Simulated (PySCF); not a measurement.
A mixed set of molecules.

All values: B3LYP/def2-SVPD (PySCF) at GFN2-xTB geometries, gas phase, one conformer each. Core orbitals are frozen in the response; Δα² is half the sum of the squared differences of the principal polarisabilities.

Question: Rank by dipole moment, lowest first.
A. `[H]/N=C\C#CC(F)=C(F)F`
B. `[CH2:1]=[CH:2][Si@:3]1([PH2:4])[CH2:5][CH2:6][O:7]1` with C1–C2–Si3–P4 0°, C2–Si3–P4–H -160° and -67°
C. `[CH3:1][O:2][Si@@H:3]([F:4])[CH:5]=[O:6]` with C1–O2–Si3–F4 57°, O2–Si3–C5–O6 157°

Answer: A (0.89 D), B (2.18 D), C (3.58 D).

Question: Rank by HOMO–LUMO gap, highest first.
A. `CO[Si@@H](F)C=O`
B. `C=C[Si@]1(P)CCO1`
C. `N#C[C@H]1CC[SiH2]SC1`

Answer: C (6.56 eV), B (5.95 eV), A (4.89 eV).

All values together:

```csv
SMILES,formula,μ (D),HOMO (eV),LUMO (eV),α (Å³),Δα (Å³),electrons,α per electron (Å³)
[H]/N=C\C#CC(F)=C(F)F,C5H2F3N,0.89,-7.36,-2.54,11.79,11.91,66,0.179
CO[Si@@H](F)C=O,C2H5FO2Si,3.58,-7.10,-2.21,8.28,3.09,56,0.148
N#C[C@H]1CC[SiH2]SC1,C5H9NSSi,3.66,-6.93,-0.37,15.65,5.92,76,0.206
C=C[Si@]1(P)CCO1,C4H9OPSi,2.18,-7.03,-1.08,15.07,5.69,70,0.215
```

Conformers: `[CH3:1][O:2][Si@@H:3]([F:4])[CH:5]=[O:6]` with C1–O2–Si3–F4 57°, O2–Si3–C5–O6 157°; `[N:1]#[C:2][C@H:3]1[CH2:4][CH2:5][SiH2:6][S:7][CH2:8]1` with C2–C3–C4–C5 -167°, C3–C4–C5–Si6 -61°, C4–C5–Si6–S7 51°, C5–Si6–S7–C8 -46°; `[CH2:1]=[CH:2][Si@:3]1([PH2:4])[CH2:5][CH2:6][O:7]1` with C1–C2–Si3–P4 0°, C2–Si3–P4–H -160° and -67°.

Timing: 4 timed runs behind this (TDDFT B3LYP/def2-SVPD; inputs of 11 to 17 atoms) took 33 to 53 s of wall time each, on one thread of various Arm Neoverse and Intel Xeon processors (where recorded). Some hosts were shared with other jobs, which can slow a run.
